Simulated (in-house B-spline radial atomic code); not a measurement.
Orbital energies and mean radii along the 62-electron series, configuration [Kr] 4d10 4f14 5s2. The effective charge is n√(-2ε), a non-relativistic measure. Computed with a radial B-spline atomic code at the basis-set limit: non-relativistic Hartree-Fock, average of the configuration, point nuclei.

For ions that NIST doesn't list, the configuration is carried over from the isoelectronic series.

This level leaves out relativity, spin-orbit splitting included, which matters for heavy ions.

```
  ion    Z  energy of 3s (Eh)  mean radius of 3s (bohr)  energy of 4p (Eh)  mean radius of 4p (bohr)  energy of 3d (Eh)  mean radius of 3d (bohr)  effective charge of 3s
Sg44+  106            -298.06                   0.14553             -115.8                   0.29503            -261.41                   0.11866                  73.247
Bh45+  107            -306.15                     0.144            -119.74                   0.29129            -269.04                   0.11735                  74.234
Hs46+  108            -314.35                   0.14251            -123.73                   0.28765            -276.78                   0.11607                  75.222
Mt47+  109            -322.66                   0.14105             -127.8                   0.28409            -284.63                   0.11481                   76.21
Ds48+  110            -331.09                   0.13961            -131.92                   0.28062             -292.6                   0.11358                  77.198
Rg49+  111            -339.63                   0.13821            -136.11                   0.27723            -300.68                   0.11238                  78.187
Cn50+  112            -348.28                   0.13683            -140.36                   0.27393            -308.87                    0.1112                  79.177
Fl52+  114            -365.92                   0.13415            -149.06                   0.26754            -325.59                   0.10892                  81.157
Mc53+  115            -374.91                   0.13285             -153.5                   0.26446            -334.12                   0.10781                  82.148
Lv54+  116            -384.01                   0.13158               -158                   0.26145            -342.76                   0.10672                  83.139
Ts55+  117            -393.22                   0.13032            -162.57                   0.25851            -351.51                   0.10566                  84.131
Og56+  118            -402.55                   0.12909             -167.2                   0.25563            -360.37                   0.10462                  85.122
```

Q: How does the screening of 3s change?

A: Z less the effective charge goes from 32.75 at Z = 106 to 32.88 at Z = 118.

Timing: 12 timed runs behind this took 0.06 to 0.17 s of wall time each (median 0.09 s), on one thread (processor not recorded).
